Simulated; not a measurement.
Correlation energies from several functionals, in hartree. Species: Xe24+ [Ar] 3d10 4s2; Be2+ [He]; Sr+ [Kr] 5s1; Er61+ [He] 2s2 2p3; Cm3+ [Rn] 5f7. All-electron calculation, non-relativistic Kohn-Sham, PBE, spin-polarised, spherical densities, point nucleus. Program: a radial shooting solver on a logarithmic mesh with Libxc functionals. Every spin shell is full or empty, so the densities are truly spherical. Functionals are evaluated on that one density, not self-consistently.

functional,Xe24+,Be2+,Sr+,Er61+,Cm3+
PW92,-3.4443,-0.15007,-3.4029,-0.90244,-10.023
PZ,-3.4506,-0.14934,-3.4008,-0.88690,-10.026
Wigner,-1.6559,-0.10421,-1.9392,-0.30126,-4.9818
Chachiyo,-3.4140,-0.14683,-3.3552,-0.87853,-9.9128
PBEsol,-1.9122,-0.058148,-2.0856,-0.28595,-6.6640
P86,-2.0061,-0.048037,-2.0802,-0.59059,-6.6953
PW91,-1.8591,-0.053036,-1.9817,-0.31244,-6.4023
revTPSS,-1.6801,-0.049116,-1.8535,-0.23963,-6.0155
SCAN,-1.6745,-0.041501,-1.8265,-0.24153,-6.0261
B95,-2.2498,-0.055712,-2.2082,-0.42528,-7.4833

Cost: 5 timed runs behind this took 0.07 to 0.34 s of wall time each (median 0.17 s), on one thread (processor not recorded).
